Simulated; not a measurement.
Pulling on the Sb1–H2 bond in stibine (SMILES [SbH3]) (multiplicity 1 held, fragments rigid). Energies count from the point at 1.714 Å.
Geometry at that point (charge 0, multiplicity 1):
```xyz
4

Sb     0.0001    -0.0005     0.0536
H     -0.9037    -1.0834    -0.9198
H     -0.4976     1.3358    -0.8970
H      1.3945    -0.2254    -0.9172
```

R- and RO- levels are restricted; in cc, def2 and unpolarised 6-31G sets they are followed outwards from rest. Unrestricted levels (U-) break spin symmetry where that is lower. Levels need not reach the same state.

Correlated levels freeze the cores. Filled d and f shells under p-block atoms count as core.

Run with an electronic-structure code (Gaussian orbitals).  In def2 rows elements past Kr take small-core potentials, without spin–orbit coupling.

Q: One of these levels gives 72.01 kcal/mol for the energy at R = 5.484 Å. Name it.
A) R-HF/def2-SVP
B) R-CCSD/def2-SVP
C) U-CCSD/def2-SVP
D) R-MP2/def2-SVP

A: B, R-CCSD/def2-SVP. The others give 153.08 (R-HF/def2-SVP), 83.21 (R-MP2/def2-SVP), 64.58 (U-CCSD/def2-SVP). This far out R-CCSD ends too high, as R-MP2 and R-HF do by more: that is a failure of these methods on a closed-shell reference, not the bond's true energy.

Doubts at one or more of the structures used: a restricted determinant that unrestricted orbitals would lower (R-HF/def2-SVP, R-MP2/def2-SVP, R-CCSD/def2-SVP); other coupled-cluster roots lie near (R-CCSD/def2-SVP); T1 above 0.05 (R-CCSD/def2-SVP); a spin-contaminated determinant (U-CCSD/def2-SVP).

The program is an electronic-structure code.
